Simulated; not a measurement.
trans-Co(H2O)2(acac)2 (C₁₀H₁₈CoO₆). The state is a quartet with charge 0. Geometry r2SCAN-D4/def2-SVP; atoms count from 1.

Cartesian coordinates in Å:
```
Co 0.0006 -0.0001 0.0003
O -2.1676 0.0200 -0.4171
H -2.0876 0.7311 -1.0736
H -2.3734 0.4959 0.4042
O 2.1684 -0.0202 0.4174
H 2.3745 -0.4963 -0.4037
H 2.0883 -0.7311 1.0742
O -0.4531 1.1994 1.5443
C -0.1086 2.4200 1.6478
C -0.1953 3.0110 3.0331
C 0.3173 3.2304 0.5739
C 0.3653 2.8026 -0.7701
C 0.7645 3.7824 -1.8455
O 0.0775 1.6292 -1.1694
H 0.0559 4.0797 3.0632
H -1.2117 2.8598 3.4310
H 0.4863 2.4580 3.7003
H 0.5800 4.2680 0.7896
H 0.9393 4.7969 -1.4623
H -0.0171 3.8105 -2.6220
H 1.6810 3.4172 -2.3383
O 0.4516 -1.1994 -1.5450
C 0.1043 -2.4192 -1.6487
C 0.1850 -3.0090 -3.0349
C -0.3187 -3.2302 -0.5739
C -0.3621 -2.8033 0.7704
C -0.7549 -3.7842 1.8472
O -0.0733 -1.6299 1.1693
H -0.0654 -4.0780 -3.0646
H -0.5009 -2.4563 -3.6981
H 1.1991 -2.8562 -3.4380
H -0.5826 -4.2675 -0.7895
H -0.9400 -4.7962 1.4628
H -1.6625 -3.4150 2.3523
H 0.0359 -3.8200 2.6137
```

Single mean-field runs in def2-TZVP are fitted with def2-universal-jkfit.

**Question.** Estimate the Mulliken populations of the heavy atoms from the PBE0/def2-TZVP orbitals of the program.

**Answer.** 
```csv
atom,charge (e),spin (α − β),d electrons
Co1,0.61,2.75,7.44
O2,-0.55,0.02,–
O5,-0.55,0.02,–
O8,-0.46,0.04,–
C9,0.36,0.00,–
C10,-0.37,0.00,–
C11,-0.43,0.01,–
C12,0.36,0.00,–
C13,-0.37,0.00,–
O14,-0.46,0.04,–
O22,-0.46,0.04,–
C23,0.36,0.00,–
C24,-0.37,0.00,–
C25,-0.43,0.01,–
C26,0.36,0.00,–
C27,-0.37,0.00,–
O28,-0.46,0.04,–
```
Mulliken values depend strongly on the basis.

**Question.** Where does the spin sit?

**Answer.** Summed by element: Co 2.75, O 0.21, H 0.01, C 0.03, of 3 unpaired in all. Largest on single atoms: Co1 2.75, O28 0.04, O8 0.04.

**Question.** And the Mayer bond orders between heavy atoms (over 0.3)?

**Answer.** Co1–O8 0.42 (2.01 Å); Co1–O14 0.42 (2.01 Å); Co1–O22 0.42 (2.01 Å); Co1–O28 0.42 (2.01 Å); O8–C9 1.46 (1.27 Å); C9–C10 0.99 (1.51 Å); C9–C11 1.36 (1.41 Å); C11–C12 1.36 (1.41 Å); C12–C13 0.99 (1.51 Å); C12–O14 1.46 (1.27 Å); O22–C23 1.46 (1.27 Å); C23–C24 0.99 (1.51 Å); C23–C25 1.36 (1.41 Å); C25–C26 1.36 (1.41 Å); C26–C27 0.99 (1.51 Å); C26–O28 1.46 (1.27 Å).
